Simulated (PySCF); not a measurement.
C$_{3}$H$_{3}$ (SMILES C#C[CH2]), doublet, geometry from GFN2-xTB, atoms displaced at random by about 0.08 Å a coordinate.

Here is a job for PySCF.
```python
from pyscf import gto, scf, dft

mol = gto.M(
    atom='''
C     0.003665   -0.030833    0.126145
C     0.027033   -0.049620    1.351788
C    -0.072308   -0.134552   -1.199739
H     0.076945    0.423696    2.393685
H     0.982138   -0.246457   -1.877114
H    -1.065064    0.003421   -1.734572
''',
    basis='6-31g',
    charge=0,
    spin=1,
    verbose=4,
)

mf = dft.UKS(mol)
mf.xc = 'b3lyp'
mf.kernel()
g = mf.nuc_grad_method()
grad = g.kernel()
```

### Question
What HOMO energy does B3LYP/6-31G, gradient (PySCF) give?

### Answer
-5.84 eV

### Question
What is the computed nuclear repulsion energy (B3LYP/6-31G, gradient)?

### Answer
52.9374 Eh

### Question
Estimate the total energy that B3LYP/6-31G, gradient returns for this input.

### Answer
-115.954105 Ha

### Question
Give the <S^2> at the level B3LYP/6-31G, gradient.

### Answer
0.778

These values belong to the state on which the SCF converged, which isn't shown to be the lowest.
